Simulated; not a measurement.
C₁₁H₁₁ORu, that is [RuCp(C6H5OH)]+ with one electron more. Charge 0, multiplicity 2. Geometry PBE-D4/def2-SVP, that of the charge +1 singlet; atoms count from 1.

```
atom    x (Å)    y (Å)    z (Å)
 Ru1  -0.0137  -0.1031   0.2036
  C2   0.2144  -1.2551   2.0414
  C3   0.9196  -0.0054   2.1747
  C4   1.9534   0.0311   1.1714
  C5   1.8846  -1.1901   0.4178
  C6   0.8093  -1.9866   0.9520
  H7  -0.6211  -1.5942   2.6670
  H8   0.7152   0.7755   2.9182
  H9   2.6667   0.8494   1.0097
 H10   2.5397  -1.4701  -0.4170
 H11   0.5072  -2.9817   0.6016
 C12  -0.0386   1.1579  -1.7192
 O13   0.9539   1.6866  -2.4468
 C14  -0.5018   1.9145  -0.5943
 C15  -1.5888   1.4367   0.1991
 C16  -2.1851   0.1692  -0.0838
 C17  -1.6695  -0.6304  -1.1491
 C18  -0.5813  -0.1503  -1.9440
 H19   1.2146   1.0826  -3.1705
 H20  -0.0099   2.8713  -0.3678
 H21  -1.9353   2.0295   1.0578
 H22  -2.9895  -0.2185   0.5572
 H23  -2.0785  -1.6335  -1.3371
 H24  -0.1656  -0.7852  -2.7420
```

In the def2 sets Ru takes a core potential; there is no spin–orbit coupling.

Question: Estimate the Mulliken populations from the PBE0/def2-TZVP orbitals of the program.

Answer: 
```tsv
atom	charge (e)	spin (α − β)	d electrons
Ru1	0.46	0.65	6.67
C2	-0.19	0.10	–
C3	-0.18	0.03	–
C4	-0.16	0.00	–
C5	-0.22	0.15	–
C6	-0.16	-0.03	–
H7	0.12	0.00	–
H8	0.12	0.00	–
H9	0.13	0.00	–
H10	0.12	-0.01	–
H11	0.12	0.00	–
C12	0.27	0.05	–
O13	-0.39	0.00	–
C14	-0.18	-0.02	–
C15	-0.18	0.01	–
C16	-0.14	0.04	–
C17	-0.20	-0.01	–
C18	-0.21	0.05	–
H19	0.33	0.00	–
H20	0.12	0.00	–
H21	0.11	0.00	–
H22	0.11	0.00	–
H23	0.12	0.00	–
H24	0.10	0.00	–
```
Mulliken values depend strongly on the basis.

Question: Where does the spin sit?

Answer: Summed by element: Ru 0.65, C 0.35, H -0.01, O 0.00, of 1 unpaired in all. Largest on single atoms: Ru1 0.65, C5 0.15, C2 0.10.

Question: And the Mayer bond orders between heavy atoms (over 0.3)?

Answer: Ru1–C2 0.35 (2.18 Å); Ru1–C3 0.40 (2.18 Å); Ru1–C4 0.41 (2.20 Å); Ru1–C5 0.33 (2.20 Å); Ru1–C6 0.46 (2.19 Å); Ru1–C14 0.43 (2.22 Å); Ru1–C15 0.44 (2.20 Å); Ru1–C16 0.36 (2.21 Å); Ru1–C17 0.46 (2.20 Å); Ru1–C18 0.37 (2.22 Å); C2–C3 1.31 (1.44 Å); C2–C6 1.21 (1.44 Å); C3–C4 1.17 (1.44 Å); C4–C5 1.30 (1.44 Å); C5–C6 1.21 (1.44 Å); C12–O13 1.15 (1.34 Å); C12–C14 1.19 (1.43 Å); C12–C18 1.25 (1.43 Å); C14–C15 1.20 (1.43 Å); C15–C16 1.25 (1.43 Å); C16–C17 1.24 (1.43 Å); C17–C18 1.16 (1.43 Å).
